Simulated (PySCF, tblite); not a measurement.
C₆H₁₁GeN.
Z-matrix (Å and degrees, GFN2-xTB geometry), rows numbered from 1:
```
C 
C   1  1.3271
C   2  1.5064  1  121.69
Ge  3  1.9690  2  102.66  1  -151.40
N   4  1.8251  3   90.08  2   -17.91
C   5  1.4423  4  126.48  3  -170.68
C   5  1.3904  4  114.32  3     7.36
C   7  1.3363  2  122.97  1   -25.25
H   1  1.0775  2  121.45  3    -2.05
H   1  1.0757  2  122.10  3   178.34
H   3  1.0882  2  111.40  1   -26.29
H   3  1.0936  2  109.58  1    92.66
H   4  1.5163  3  119.17  2    96.02
H   4  1.5125  3  118.87  2  -130.07
H   6  1.0897  5  108.51  4    -5.34
H   6  1.0946  5  111.49  4   114.27
H   6  1.0941  5  111.05  4  -124.72
H   8  1.0734  7  120.74  2    -1.50
H   8  1.0737  7  122.93  2   179.28
```

Jobs on this species (19 atoms, 86 electrons) with PySCF (density fitting) and tblite. Hardware of each: an Arm Neoverse N1 with one thread (shared host). The host was shared with other jobs, so the times are rough.

| level and settings | work | basis functions | SCF cycles | wall time |
| --- | --- | --- | --- | --- |
| PBE0/pcSseg-1 | shieldings, ring-centre shieldings, charges and field gradients | 215 | ? | ? |
| GFN2-xTB | L-BFGS relaxation | – | – | – |
| GFN2-xTB | Hessian by finite differences | – | – | – |

**Question.** Fill in the missing figures.

**Answer.** 
- PBE0/pcSseg-1; shieldings, ring-centre shieldings, charges and field gradients: 79 s, 12 SCF cycles
